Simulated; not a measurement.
`[InH2][B]1CN1` + `CCO` → `CC[O][InH2]` + `B1CN1`  (cleavage of the In–B bond)

Program: an electronic-structure code. Geometries: PBE0-D4/def2-TZVP. ΔE: electronic, gas phase. CBS: MP2 limit from def2 TZ/QZ plus the TZ coupled-cluster correction, frozen cores. This one scheme is used for every species. Functionals use def2-TZVPP. B3LYP here is the variant with VWN-RPA as its local correlation; programs differ in this. HSE06 is defined as in plane-wave codes. def2 core potentials past Kr. For In outer-core shells are correlated without core-valence functions, which leaves a few kJ/mol of doubt a bond. Each species was taken in one conformer, which may not be the lowest.

Problem. Is it downhill or uphill in electronic energy at CCSD(T)/CBS, and by how much? (An estimate is asked.)

Solution. The calculation gave: Downhill: ΔE = -28.5 kJ/mol.

Problem. What do these levels give: LDA (SPW92), PBE-D4, revPBE-D4, r2SCAN-D4, B3LYP-D4, HSE06-D4, ωB97M-V, revPBE, BHLYP, CAM-B3LYP, MP2/def2-SVP, MP2/def2-TZVPP? (Estimate.)

Solution. The program gave: LDA (SPW92) -21.0, PBE-D4 -22.7, revPBE-D4 -24.3, r2SCAN-D4 -28.2, B3LYP-D4 -30.1, HSE06-D4 -15.6, ωB97M-V -23.5, revPBE -17.9, BHLYP -24.1, CAM-B3LYP -28.1, MP2/def2-SVP -31.5, MP2/def2-TZVPP -22.0 kJ/mol.

Largest T1 diagnostic among the species: 0.016.

From PBE to PBE0 (25 % exact exchange), in def2-TZVPP and without D4, ΔE moves by +6.5 kJ/mol. The D4 term adds −3.6 kJ/mol with B3LYP and −1.9 kJ/mol with PBE0; it sums over pairs of atoms, weighted by their polarisabilities, and B3LYP, whose exchange is more repulsive, gets the larger term. Leaving LDA and LC-ωPBE aside and taking each functional with its dispersion term where it has one, the values, not all of them listed here, spread over 21.4 kJ/mol, from BLYP-D4 to HSE06-D4.

Wall times of runs on species here (7 to 11 atoms): revPBE-D4/def2-TZVPP single point (4 runs), 0.86 to 2.8 s each; PBE-D4/def2-TZVPP single point (4 runs), 1 to 3.6 s each; CCSD(T)/def2-SVP single point (4 runs), 0.65 to 11 s each; r2SCAN-D4/def2-TZVPP single point (4 runs), 1.4 to 6.5 s each; PBE0-D4/def2-TZVP relaxation (4 runs), 7 to 55 s each; PBE0-D4/def2-TZVP vibrational analysis (4 runs), 29 s to 5.3 min each. They ran on 2 threads of Arm Neoverse V2 or Intel Xeon Platinum 8581C (where recorded). Some hosts were shared with other jobs. The program was a development build.
